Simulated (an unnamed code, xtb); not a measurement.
## Ligand exchange: CH4O + B(CH3)(SiH3)2 → CH6OSi + BH(CH3)(SiH3)

Species: CH4O (methanol) `CO`, singlet; B(CH3)(SiH3)2, singlet; CH6OSi `CO[SiH3]`, singlet; BH(CH3)(SiH3), singlet. The partners trade H for SiH3: O–H and B–SiH3 bonds give way to O–SiH3 and B–H.

Shapes, held fixed at every level: PBE0-D4/def2-TZVP. Programs: unnamed code, xtb 6.7.1. The zero-point and thermal change to 298 K, harmonic and unscaled (PBE0-D4/def2-TZVP), is -3.5 kJ/mol.

```csv
level,kind,ΔH(298 K) (kJ/mol),less CCSD(T)/CBS estimate,core time (sum over the molecules)
GFN2-xTB,semi-empirical,-209.4,-107.6,–
HF/def2-SVP,Hartree–Fock,-114.8,-13.0,–
SPW92/def2-TZVPP,LDA,-83.2,+18.6,10 s
r2SCAN0-D4/def2-TZVPP,global hybrid,-100.2,+1.6,36 s
wB97X-V/def2-TZVPP,range-separated hybrid,-102.6,-0.8,63 s
CCSD(T)/def2-TZVPP,coupled cluster or CI,-102.2,-0.4,5.7 min
CCSD/def2-TZVPP,coupled cluster or CI,-105.8,-4.0,–
CCSD(T)/CBS estimate,coupled cluster or CI,-101.8,0.0,11 min
```

The highest level, CCSD(T)/CBS estimate, gives ΔH(298 K) = -101.8 kJ/mol; the levels span -209.4 to -83.2. GFN2-xTB strays far from the other rows. The column of differences is taken from that level and isn't an error. No measured value is set beside it here. The CBS estimate extrapolates MP2 from def2-TZVPP and def2-QZVPP and adds CCSD(T) − MP2 in the triple-zeta set, cores frozen. Core time is wall time times threads, on shared x86 and Arm servers, and rough.

Timing: on 1 to 4 threads of various AMD EPYC, Arm Neoverse and Intel Xeon processors (where recorded), plus one NVIDIA H100 GPU for 4 of the runs. Some hosts and some GPUs were shared with other jobs. The unnamed code was a development build.
